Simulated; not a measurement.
A made-up structure of CH$_{4}$BNS, singlet:

```
8
angstrom
B 0.7467 1.3723 -0.1075
N -0.1477 0.3529 -0.1511
C -0.6159 -2.2369 0.3933
S -0.9344 -0.6020 -0.1736
H 0.7816 2.0722 0.8642
H 1.4742 1.5457 -1.0434
H -2.1979 -0.4870 -0.6634
H 0.3798 -2.0458 0.7027
```

It is relaxed with PBE-D4/def2-SVP and then PBE0-D4/def2-TZVP. Atoms count as bonded within 1.22 times the sum of their covalent radii (H–H: 0.88 Å). The end point is not checked to be a true minimum.

(1) Does its bonding change? (Judge from chemistry; the calculation decides.)

Results:

(1) By the calculation: No: no bond forms or breaks.

Where it ends: The first stage lowers the energy by 5.32 eV in 31 steps. It ends as CH₄BNS ([BH2][N][SH][CH]):
```xyz
8
angstrom
B 0.6911 1.3894 -0.0089
N -0.6333 0.8978 0.0198
C -0.4445 -2.0916 0.0559
S -0.9540 -0.6202 -0.1205
H 0.8441 2.5553 0.2109
H 1.6333 0.6834 -0.2569
H -2.2572 -0.6618 -0.4210
H 0.6069 -2.1809 0.3420
```

Labels in which every atom is bracketed show which atoms are joined, not bond orders.

For scale, one of the runs: PBE0-D4/def2-TZVP relaxation, 154 basis functions, launched by `dft run in.yaml --threads 2 --pin off --events-out ev --progress --plain --max-ram 4352MiB`. The run took about 77 s on 2 CPU threads of an Intel Xeon Platinum 8259CL (shared host).
